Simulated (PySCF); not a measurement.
The same groups moved round the core (azulene cyano). Gas-phase values, no solvent. Strings in code marks are SMILES.

The S1–T1 gap (TDA) from two functionals at the same geometries (B3LYP-D3(BJ)/def2-SVP), both in PySCF: PBE-D3(BJ)/def2-TZVP and B3LYP-D3(BJ)/def2-TZVP. B3LYP has the VWN-RPA correlation part, as in Gaussian. Excitations are Tamm–Dancoff values on a coarser integration grid. The basis has no diffuse functions, so Rydberg states are missing or too high.

```csv
species,B3LYP-D3(BJ)/def2-TZVP (eV)
`N#Cc1cc2cccccc-2c1`,0.47
`c1c(C#N)ccc2cccc-2c1`,0.51
`N#Cc1ccc2cccccc1-2`,0.40
`N#Cc1cccc2cccc-2c1`,0.45
`c1ccc(c2cccc-2c1)C#N`,0.49
```

### Question
What does PBE-D3(BJ)/def2-TZVP give for each?

### Answer

- `N#Cc1cc2cccccc-2c1`: 0.44
- `c1c(C#N)ccc2cccc-2c1`: 0.48
- `N#Cc1ccc2cccccc1-2`: 0.37
- `N#Cc1cccc2cccc-2c1`: 0.43
- `c1ccc(c2cccc-2c1)C#N`: 0.46
Over these rows, drawn at random from the members with no instability flagged (it was tested for open shells, ions and some series alone), PBE minus B3LYP-D3(BJ): mean -0.03 eV, from -0.04 eV to -0.02 eV.
